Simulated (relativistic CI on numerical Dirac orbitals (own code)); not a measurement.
Method of calculation: Dirac-Coulomb-Breit CI, orbitals from a KLI potential per configuration, a model potential for QED, unscaled Slater integrals (own radial code, finite nucleus).

The strongest absorption lines from the ground level of an ion, among the configurations computed and to levels below about 1140 eV (vacuum wavelength in Å, gf): 19.425 (0.22), 19.684 (5.7), 20.394 (2.8), 21.394 (1.2), 21.576 (0.13), 22.061 (0.063), 22.217 (0.43), 22.464 (0.47).

Which ion is it?
A. Ts81+
B. Lr65+
C. Ts79+
D. Ts77+

C. Ts79+ has 38 electrons and the ground level 4s²4p⁶4d² ³F2; the strongest line goes to 4s²4p⁶4d4f ³G°3. The pattern of lines fixes the number of electrons, and along that sequence the line energies rise steadily with the charge (about as its square where n changes within one kind of shell, about linearly where n is kept but much faster in heavy ions where fine structure, which grows about as Z⁴, sets the gap, and irregularly where shells cross), which fixes Z. Configurations outside the model, such as inner-shell arrays, can give stronger lines. At this charge energies of transitions that change n are usually good to better than 1 %, and those within a shell (Δn = 0) to a few per cent.

LS names give the leading component of a level, which can be under half, so a name can repeat, a term be missing and a line seem to break the LS rules.

Time and hardware: the run behind this took 2.1 s of wall time on one thread of AMD EPYC 7R43 (Zen 3). The host was shared with other jobs, which can slow a run.
